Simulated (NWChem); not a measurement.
|  | SMILES | formula | geometry optimised at |
|---|---|---|---|
| A | [OH][PbH] | PbH2O, singlet | PBE-D3(BJ)/def2-SVP |
| B | OB(S)O | BH3SO2 | PBE0/def2-SVP |
| C | [F][SnH] | SnHF, singlet | PBE0/def2-SVP |
| D | C=C(Cl)I | C2H2ClI | PBE0/def2-SVP |

Rank by dipole moment, lowest first, as NWChem gives it at M05-2X/def2-SVP; def2 core potentials past Kr. Flexible species stand in one conformer each, which need not be the lowest.

D (1.29 D), A (2.19 D), C (2.79 D), B (3.77 D)
